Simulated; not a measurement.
Cost and result for the atomization energy of CH5ClOSSn, SMILES `C[O][SnH]([SH])[Cl]` (10 atoms, 9 bonds).

```
atom    x (Å)    y (Å)    z (Å)
  C1  -0.7392   1.5636  -0.0797
  O2  -0.1377   0.5247   0.6621
 Sn3   0.0827  -1.2524  -0.1062
  S4   1.6679  -2.3023   1.3053
 Cl5   0.9289  -0.8745  -2.2441
  H6  -0.6566   2.4807   0.5090
  H7  -1.8043   1.3754  -0.2663
  H8  -0.2430   1.7285  -1.0427
  H9  -1.3682  -2.1207  -0.2803
 H10   2.2694  -1.1229   1.5429
```

Charge 0, multiplicity 1. Correlated methods include outer-core shells of Sn, which these sets cover unevenly. Sn takes the def2 core potential. Geometry: relaxed with PBE0-D4/def2-TZVP. It is one conformer, not always the lowest. Program: an electronic-structure code. Hardware: A = 2 threads of an AMD EPYC 7R13 on a shared host; B = 2 threads of an AMD EPYC 7R13 on a shared host and a share of an NVIDIA H100 80 GB. Times are those of one run each, without the atoms' runs, and a repeat can differ threefold. Electronic energies, without spin–orbit coupling; frozen cores. CCSD(T)/CBS adds CCSD(T) − MP2 in def2-TZVPP to the MP2 limit, and its time is that of the two runs behind it. T1 = 0.013. With those shells the extrapolation isn't a true limit. B3LYP takes the VWN-RPA correlation (the form of Gaussian; ORCA's B3LYP/G).

CCSD(T)/CBS is a level of theory with its own doubt, some kJ/mol a heavy atom from the limit and from the frozen cores, so smaller differences don't rank the functionals.

| level | functions | wall time |
| --- | --- | --- |
| PBE-D4/def2-TZVPP (with forces) [A] | 266 | 4.1 s |
| MP2/def2-QZVPP [B] | 486 | 5 s |
| PBE0-D4/def2-TZVPP [A] | 266 | 6 s |
| CCSD(T)/def2-TZVPP [B] | 266 | 6.5 s |
| r2SCAN-D4/def2-TZVPP (with forces) [A] | 266 | 8 s |
| B3LYP-D4/def2-TZVPP (with forces) [A] | 266 | 9.5 s |
| B2PLYP/def2-TZVPP [A] | 266 | 11 s |
| CCSD(T)/CBS(def2) | – | 12 s |
| ωB97X-V/def2-TZVPP [A] | 266 | 14 s |
| ωB97M-V/def2-TZVPP (with forces) [A] | 266 | 20 s |

(1) What atomization energy does each give, and how far from CCSD(T)/CBS? (Best estimate.)

Answers

(1) The program gave:
| level | atomization (kcal/mol) | difference from CCSD(T)/CBS | per bond |
| --- | --- | --- | --- |
| PBE-D4/def2-TZVPP (with forces) [A] | 777.2 | 6.0 | 0.7 |
| MP2/def2-QZVPP [B] | 770.5 | -0.7 | -0.1 |
| PBE0-D4/def2-TZVPP [A] | 761.5 | -9.7 | -1.1 |
| CCSD(T)/def2-TZVPP [B] | 744.3 | -26.9 | -3.0 |
| r2SCAN-D4/def2-TZVPP (with forces) [A] | 767.2 | -4.0 | -0.4 |
| B3LYP-D4/def2-TZVPP (with forces) [A] | 758.9 | -12.3 | -1.4 |
| B2PLYP/def2-TZVPP [A] | 750.5 | -20.7 | -2.3 |
| CCSD(T)/CBS(def2) | 771.2 | 0.0 | 0.0 |
| ωB97X-V/def2-TZVPP [A] | 770.4 | -0.8 | -0.1 |
| ωB97M-V/def2-TZVPP (with forces) [A] | 767.0 | -4.2 | -0.5 |

In def2-TZVPP, CCSD(T) changes the Hartree–Fock value by +211.8 kcal/mol (the triples alone add +14.5 kcal/mol) and MP2 changes it by +221.9 kcal/mol; breaking electron pairs costs correlation energy, which Hartree–Fock lacks. From PBE to PBE0 (25 % exact exchange), in def2-TZVPP and without D4, the atomization energy moves by −14.9 kcal/mol: exact exchange takes away binding that semilocal exchange gives to molecules. The D4 term adds +10.1 kcal/mol with B3LYP and +5.4 kcal/mol with PBE0; it sums over pairs of atoms, weighted by their polarisabilities, and B3LYP, whose exchange is more repulsive, gets the larger term.

Spin–orbit coupling would lower the free Sn atoms strongly, and the atomization energy with them, by more than many differences here. For some Ge, Se and Sn compounds the MP2-based and the directly extrapolated limit differ by 10 to 25 kJ/mol.
